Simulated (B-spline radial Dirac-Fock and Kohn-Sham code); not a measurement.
# The Bk atom: differential elastic cross section for electrons at 500 eV

Method: relativistic (Dirac) partial waves in the static field of the Dirac-Fock atom with Furness-McCarthy exchange, without polarisation or absorption potentials. Computed with a radial B-spline solver.

| θ (°) | dσ/dΩ (a₀²/sr) | Sherman function |
| --- | --- | --- |
| 0 | 227 | 0.000 |
| 1 | 219 | 0.000 |
| 2 | 197 | 0.000 |
| 3 | 168 | 0.000 |
| 5 | 105 | -0.001 |
| 7 | 60.1 | -0.001 |
| 10 | 26.6 | 0.001 |
| 15 | 9.82 | 0.014 |
| 20 | 5.41 | 0.031 |
| 25 | 3.50 | 0.036 |
| 30 | 1.99 | 0.025 |
| 40 | 0.273 | -0.221 |
| 50 | 0.693 | -0.016 |
| 60 | 1.06 | 0.088 |
| 70 | 0.423 | 0.222 |
| 80 | 0.0128 | -0.546 |
| 90 | 0.367 | -0.265 |
| 100 | 0.597 | -0.174 |
| 110 | 0.263 | -0.196 |
| 120 | 0.00367 | -0.259 |
| 130 | 0.152 | 0.120 |
| 140 | 0.215 | 0.058 |
| 150 | 0.0318 | -0.073 |
| 160 | 0.216 | -0.061 |
| 170 | 0.949 | -0.013 |
| 180 | 1.40 | 0.000 |

The total elastic cross section is 16.7 a₀², the first transport cross section 4.00 a₀² and the second, weighted with (3/2) sin²θ, 5.50 a₀². The mean deflection is ⟨1 − cos θ⟩ = 0.240, and 10 % of the collisions scatter beyond 90°.

On this grid of angles the cross section has minima near 40°, 80°, 120°, 150°, from interference among the few low partial waves with large phase shifts.
